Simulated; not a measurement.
These are PBE-D3(BJ)/def2-SVP values and carry that method's errors. Gas-phase values, no solvent. One relaxed conformer stands for a flexible species; it need not be the lowest.  In the def2 sets, heavy atoms carry core potentials.

Reference species: football cage [(HSn)11(isopropylSn)O14(OH)6]2+, six-coordinate site (charge +2, multiplicity 1).

```yaml
HOMO–LUMO gap: 3.10 eV
HOMO: -11.29 eV
```

Changed species: football cage [(HSn)11(n-butylSn)O14(OH)6]2+, six-coordinate site (Y = n-butyl; the reference has Y = isopropyl).

Predict the effect on the HOMO–LUMO gap and HOMO.

the HOMO–LUMO gap goes up by 0.08 eV, to 3.18 eV; the HOMO drops by 0.07 eV, to -11.36 eV.
